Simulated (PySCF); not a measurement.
Structure elucidation problem

An unknown has the formula C11H7F. Its calculated NMR data are:

1H NMR (600 MHz, computed): δ 7.94 (m, 1H), 7.68 (t, 1H), 7.48 (m, 1H), 7.32 (m, 1H), 3.14 (s, 1H), 1.41 (m, 2H).

13C{1H} NMR (computed): δ 173.2 (C), 142.3 (CH), 138.0 (C), 124.2 (C), 123.5 (CH), 123.2 (C), 121.5 (CH), 121.1 (CH), 93.8 (CH), 87.2 (C), 7.9 (CH2).

Theoretical values (PySCF 2.14): geometry: GFN2-xTB, shieldings: GIAO PBE0/pcSseg-1. Rapidly exchanging positions averaged, no solvent, relativity neglected, a single conformation.

δ = σ(ref) − σ, references computed at the same level: 1H and 13C against TMS.

Question: Which candidate is it?
A. C#Cc1ccc(F)c2c1CC=C2
B. C#Cc1ccc(F)cc1C1=CC1
C. C#C[C@@H]1[C@H]2C=C[C@]1(C#C)C=C2F
D. C#CCC#Cc1cccc(F)c1

Answer: B. 

- The formula gives 8 degrees of unsaturation (2 rings in the answer).
- 11 carbon signals for 11 carbons: no two carbons are equivalent.
- Carbon types of the structure: 5 × C, 5 × CH, 1 × CH2, which accounts for all hydrogens.
- δC 173.2: aromatic carbon bearing fluorine; an ipso carbon deshielded by its heteroatom.
- δC 123.2: fully substituted alkene carbon; as expected for a trigonal carbon in a double bond.
- δC 121.1: alkene CH; an sp2 carbon of a C=C bond.
- δC 93.8: terminal alkyne carbon; the triple bond shields along its axis, which puts it between sp3 and sp2 carbons.
- δC 87.2: alkyne carbon; the triple bond shields along its axis, which puts it between sp3 and sp2 carbons.

The others: C#CCC#Cc1cccc(F)c1 has carbons computed at 172.7, 135.5, 133.6, 130.0, 125.7, 121.1, 95.1, 88.1, 82.6, 76.1, 12.6; C#C[C@@H]1[C@H]2C=C[C@]1(C#C)C=C2F would give 7 signals for carbon-bound and other non-exchanging H, not 6; C#Cc1ccc(F)c2c1CC=C2 has carbons computed at 166.4, 157.8, 142.4, 137.7, 137.6, 134.3, 119.7, 118.1, 90.0, 86.8, 43.7.

Splittings by 19F in the carbon and heteronuclear signals aren't shown, as no couplings were computed. Shifts are as computed. Against solution values, carbons near 30 ppm lie about +3 ppm off and those near 130 ppm about +5 ppm. Of 1211 compounds with measured shifts, 218 miss one by over three times the rms of a fit or turn the order of signals round; such compounds aren't used in these exercises. Multiplicities follow the n + 1 count of equivalent neighbours, as no J values were calculated; m marks all less simple cases, F and P coupling included.

Time and hardware: 4 timed runs behind this (PBE0/pcSseg-1 NMR shielding; inputs of 19 atoms) took 58 to 82 s of wall time each, on one thread of Arm Neoverse V1. The hosts were shared with other jobs.
